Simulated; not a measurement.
All-electron atom: Zr I in [Kr] 4d2 5s2 (the NIST ground configuration). Method: Dirac Kohn-Sham, PBE, spin-unpolarised, spherical densities, finite nucleus; open shells are shared between the two j in proportion to 2j + 1; Fermi nuclear charge, rms radius 4.2694 fm; computed with a radial shooting solver on a logarithmic mesh with Libxc functionals.

Normalised radial functions P(r) = r R(r) (large component), r in bohr:

r,3d5/2,4d3/2,4d5/2
0.001668,0.0000,0.0000,0.0000
0.002242,0.0000,0.0000,0.0000
0.00299,0.0000,0.0000,0.0000
0.00402,0.0001,0.0000,0.0000
0.005362,0.0002,0.0001,0.0000
0.007209,0.0005,0.0001,0.0001
0.009615,0.0011,0.0003,0.0003
0.01293,0.0025,0.0007,0.0006
0.01724,0.0056,0.0015,0.0013
0.02318,0.0125,0.0033,0.0030
0.03092,0.0268,0.0069,0.0065
0.04157,0.0569,0.0145,0.0137
0.05544,0.1138,0.0287,0.0274
0.07454,0.2203,0.0549,0.0530
0.09942,0.3929,0.0968,0.0940
0.1337,0.6555,0.1588,0.1551
0.1783,0.9762,0.2304,0.2262
0.2397,1.2978,0.2906,0.2870
0.3197,1.4817,0.2960,0.2944
0.4298,1.4227,0.2041,0.2061
0.5733,1.1188,0.0079,0.0140
0.7646,0.6964,-0.2565,-0.2474
1.028,0.3195,-0.5168,-0.5072
1.371,0.1047,-0.6668,-0.6596
1.843,0.0207,-0.6679,-0.6652
2.459,0.0024,-0.5548,-0.5565
3.306,0.0001,-0.3917,-0.3964
4.409,0.0000,-0.2337,-0.2390
5.928,0.0000,-0.1082,-0.1122
7.906,0.0000,-0.0387,-0.0409
10.63,0.0000,-0.0090,-0.0098

3d5/2: eigenvalue -173.59 eV, 0 radial nodes, <r> = 0.454 bohr, 90 % of the charge inside 0.730 bohr. 4d3/2: eigenvalue -3.677 eV, 1 radial node at r = 0.579 bohr, <r> = 2.28 bohr, 90 % of the charge inside 3.79 bohr. 4d5/2: eigenvalue -3.548 eV, 1 radial node at r = 0.583 bohr, <r> = 2.31 bohr, 90 % of the charge inside 3.84 bohr.

Run time: the run behind this needed 0.1 s of wall time on one thread of Arm Neoverse V2. The host was shared with other jobs, which can slow a run.
